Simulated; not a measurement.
Results of a calculation; reference values are marked as such.
Task: The bohrium ion Bh+ is in [Rn] 5f14 6d5 7s1. Level of theory: scalar-relativistic Kohn-Sham, r2SCAN, spin-polarised, spherical densities, finite nucleus; meta-GGA in the generalised Kohn-Sham scheme; Fermi nuclear charge, rms radius of each element as measured or else 0.836 A^(1/3) + 0.57 fm (a radial shooting solver on a logarithmic mesh with Libxc functionals). Open shells are filled with parallel spins first. One electron is removed from 6d, 5f, 7s, 6p in turn, with full relaxation. Which removal costs least, and what does each cost?

Result: 6d 18.249 eV; 7s 19.424 eV; 5f 52.076 eV; 6p 56.337 eV. The 6d electron leaves first.

Timing: 5 timed runs behind this took 0.24 to 0.26 s of wall time each (median 0.25 s), on one thread (processor not recorded).
